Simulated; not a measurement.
Bk, configuration [Rn] 5f8 6d1 7s1 7p1 (not the ground configuration). Method: Dirac Kohn-Sham, PBE, spin-unpolarised, spherical densities, finite nucleus; open shells are shared between the two j in proportion to 2j + 1; Fermi nuclear charge, rms radius 5.82 fm (estimated from 0.836 A^(1/3) + 0.57 fm); computed with a radial shooting solver on a logarithmic mesh with Libxc functionals.

Normalised radial functions P(r) = r R(r) (large component), r in bohr:

r,5f7/2,6d5/2,7p1/2
0.0008552,0.0000,0.0000,0.0033
0.001197,0.0000,0.0000,0.0044
0.001661,0.0000,0.0000,0.0059
0.002325,0.0000,0.0001,0.0081
0.003253,0.0000,0.0001,0.0112
0.004552,0.0000,0.0003,0.0155
0.00637,0.0000,0.0008,0.0215
0.008842,0.0001,0.0020,0.0290
0.01237,0.0003,0.0048,0.0379
0.01731,0.0012,0.0109,0.0455
0.02423,0.0037,0.0233,0.0468
0.0339,0.0113,0.0456,0.0338
0.04707,0.0311,0.0779,0.0016
0.06586,0.0792,0.1116,-0.0429
0.09216,0.1767,0.1149,-0.0651
0.129,0.3288,0.0468,-0.0232
0.1805,0.4776,-0.0855,0.0635
0.2505,0.4767,-0.1667,0.0826
0.3506,0.1797,-0.0629,-0.0312
0.4906,-0.3655,0.1701,-0.1310
0.6865,-0.8492,0.2489,-0.0263
0.9606,-0.9750,0.0153,0.1729
1.344,-0.7736,-0.3463,0.1856
1.866,-0.4750,-0.5711,-0.0394
2.611,-0.2275,-0.5847,-0.3318
3.654,-0.0859,-0.4535,-0.4948
5.113,-0.0243,-0.2746,-0.4542
7.155,-0.0044,-0.1203,-0.2730
9.932,-0.0005,-0.0361,-0.1073
13.9,0.0000,-0.0060,-0.0234
19.45,0.0000,-0.0005,-0.0024

5f7/2: eigenvalue -8.270 eV, 1 radial node at r = 0.396 bohr, <r> = 1.21 bohr, 90 % of the charge inside 1.94 bohr. 6d5/2: eigenvalue -2.845 eV, 3 radial nodes at r = 0.147, 0.386, 0.975 bohr, <r> = 3.12 bohr, 90 % of the charge inside 5.03 bohr. 7p1/2: eigenvalue -2.403 eV, 5 radial nodes at r = 0.0477, 0.142, 0.326, 0.717, 1.78 bohr, <r> = 4.88 bohr, 90 % of the charge inside 7.32 bohr.

Cost: the calculation behind this needed 0.18 s of wall time on one thread (processor not recorded).
